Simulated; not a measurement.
```yaml
crystal:
  periodic: [false, false, false]
  atoms:
    - {symbol: Cr, position_ang: [0.000086, -0.000159, 0.000828]}
    - {symbol: F, position_ang: [0.006840, -0.000879, 1.839548]}
    - {symbol: F, position_ang: [-0.006879, 0.000589, -1.838063]}
    - {symbol: N, position_ang: [2.096179, 0.123128, 0.064039]}
    - {symbol: C, position_ang: [2.478885, 1.499470, -0.336770]}
    - {symbol: C, position_ang: [1.510672, 2.474896, 0.320545]}
    - {symbol: N, position_ang: [0.130666, 2.095274, -0.070533]}
    - {symbol: H, position_ang: [2.324815, -0.050714, 1.056238]}
    - {symbol: H, position_ang: [2.595266, -0.572625, -0.507386]}
    - {symbol: H, position_ang: [3.528084, 1.742877, -0.066607]}
    - {symbol: H, position_ang: [2.388676, 1.555961, -1.441254]}
    - {symbol: H, position_ang: [1.573086, 2.390732, 1.425190]}
    - {symbol: H, position_ang: [1.756479, 3.521664, 0.043243]}
    - {symbol: H, position_ang: [-0.048219, 2.320810, -1.062532]}
    - {symbol: H, position_ang: [-0.559975, 2.598734, 0.503250]}
    - {symbol: N, position_ang: [-2.095533, -0.123003, 0.078834]}
    - {symbol: C, position_ang: [-2.481396, -1.499576, -0.318241]}
    - {symbol: h, position_ang: [-1.508132, -2.474715, 0.332003]}
    - {symbol: N, position_ang: [-0.131219, -2.095508, -0.070266]}
    - {symbol: H, position_ang: [-2.317750, 0.051797, 1.072294]}
    - {symbol: H, position_ang: [-2.597926, 0.572330, -0.490179]}
    - {symbol: H, position_ang: [-3.528470, -1.742765, -0.039777]}
    - {symbol: H, position_ang: [-2.399859, -1.556679, -1.423368]}
    - {symbol: H, position_ang: [-1.561675, -2.389687, 1.437042]}
    - {symbol: H, position_ang: [-1.756275, -3.521644, 0.057392]}
    - {symbol: H, position_ang: [0.039713, -2.321330, -1.063596]}
    - {symbol: H, position_ang: [0.563871, -2.598985, 0.498108]}
basis:
  gaussian: {orbitals: def2-mTZVP}
total_charge: 1
magnetization: {spin_polarized: true, initial_magnetization: 3}
hamiltonian: {xc: {name: B97M-V}}
```

```sh
$ dft run in.yaml --threads 8 --pin off --events-out ev --progress --plain --max-ram 19148MiB
```

(1) Predict how the program answers.

Results:

(1) The program refused the input. An element symbol is wrong.
```
Error: YAML parse error: error: line 21 column 16: `h` is not an element symbol (H … Og, case-exact)
19 |     - {symbol: N, position_ang: [-2.095533, -0.123003, 0.078834]}
20 |     - {symbol: C, position_ang: [-2.481396, -1.499576, -0.318241]}
21 |     - {symbol: h, position_ang: [-1.508132, -2.474715, 0.332003]}
22 |     - {symbol: N, position_ang: [-0.131219, -2.095508, -0.070266]}
23 |     - {symbol: H, position_ang: [-2.317750, 0.051797, 1.072294]}
```

The run behind this (27 atoms in its input) lasted 0.05 s of wall time on 8 threads of Arm Neoverse V2. The host was shared, and the program was a development build.
